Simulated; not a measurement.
Consider the isomerisation: `CC1[SiH2][SiH2]1` → `C1[SiH2]C[SiH2]1`.

Calculated with an electronic-structure code (gas phase, PBE0-D4/def2-TZVP geometries, no zero-point term in ΔE). CCSD(T)/CBS is the MP2 limit (def2-TZVPP, def2-QZVPP) plus CCSD(T) − MP2 in def2-TZVPP, frozen cores. DFT in def2-TZVPP.

```tsv
level	ΔE (kJ/mol)
PBE-D4	-122.3
ωB97M-V	-145.6
PBE0	-131.5
SCS-MP2/def2-TZVPP	-144.7
HF/def2-QZVPP	-151.4
SCS-MP2/def2-QZVPP	-146.4
MP2/CBS(def2)	-148.5
CCSD/CBS(def2)	-143.2
```

Problem. What does CCSD(T)/CBS give? (An estimate is asked.)

Solution. The program gave: -140.3 kJ/mol. The listed levels differ from it by 18.0, -5.3, 8.8, -4.4, -11.1, -6.1, -8.2, -2.9 kJ/mol.

Largest T1 diagnostic among the species: 0.012.

In def2-TZVPP, CCSD(T) changes the Hartree–Fock value by +12.6 kJ/mol (the triples alone add +2.9 kJ/mol) and MP2 changes it by +4.4 kJ/mol. From PBE to PBE0 (25 % exact exchange), in def2-TZVPP and without D4, ΔE moves by −10.4 kJ/mol.

CCSD(T)/CBS has its own doubt, a few kJ/mol and more with outer-core shells, so smaller differences from it don't rank the levels.

Wall times of runs on species here (12 atoms): PBE-D4/def2-TZVPP single point (2 runs), 2.8 to 3.1 s each; PBE0-D4/def2-TZVP vibrational analysis, 2.3 min. They ran on 4 threads of AMD EPYC 7R43 (where recorded). Some hosts were shared, and the program was a development build.
